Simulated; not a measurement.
Values are calculated unless marked as measured or tabulated.
Species: Dy V. Configuration: [Kr] 4d10 4f8 5s2 5p4 6s2 (not the ground configuration).

Code: a radial shooting solver on a logarithmic mesh with Libxc functionals. Model: Dirac Kohn-Sham, PBE, spin-unpolarised, spherical densities, finite nucleus; open shells fill j = l - 1/2 first; Fermi nuclear charge, rms radius 5.2218 fm.

Energy parts (hartree):
total: -12161.2679
kinetic: 13339.3560
electron-nucleus: -29840.5517
Hartree: 4601.8271
exchange-correlation: -261.8993

Orbitals (lengths in bohr, moments of r in powers of bohr; <r^-3> diverges for s and p1/2; r(max) is where P^2 peaks; r(90%) holds 90 % of the orbital's charge):
orbital  occ.  eigenvalue (hartree)   r(max)  <r^-3>  r(90%)
1s1/2       2             -1971.855  0.01337       -  0.0382
2s1/2       2             -330.2481  0.07621       -   0.139
2p1/2       2             -314.2266  0.05740       -   0.123
2p3/2       4             -284.8220  0.06342   11000   0.132
3s1/2       2             -75.45704   0.2157       -   0.344
3p1/2       2             -68.46231   0.2031       -   0.336
3p3/2       4             -62.35682   0.2157    2366   0.355
3d3/2       4             -50.32491   0.1709   400.2   0.327
3d5/2       6             -48.99206   0.1744   352.8   0.333
4s1/2       2             -16.89352   0.4941       -   0.759
4p1/2       2             -14.12953   0.4972       -   0.784
4p3/2       4             -12.75499   0.5239   533.8   0.827
4d3/2       4              -8.19550   0.5284   77.42   0.898
4d5/2       6              -7.94443   0.5370   67.24   0.913
5s1/2       2              -3.87084    1.124       -    1.74
5p1/2       2              -3.04658    1.205       -    1.92
5p3/2       2              -2.82141    1.271   87.45    2.02
4f5/2       6              -2.47272   0.5256   10.69    1.23
4f7/2       2              -2.43478   0.5302   10.31    1.25
6s1/2       2              -1.36705    2.517       -    3.72

The highest occupied level is 6s1/2 at -37.199 eV. Summed over all electrons, <r^2> = 41.06 bohr^2, which gives a Langevin (diamagnetic) susceptibility term of -32.5 x 10^-6 cm^3/mol.

Run time: the calculation behind this needed 0.17 s on one thread (processor not recorded).
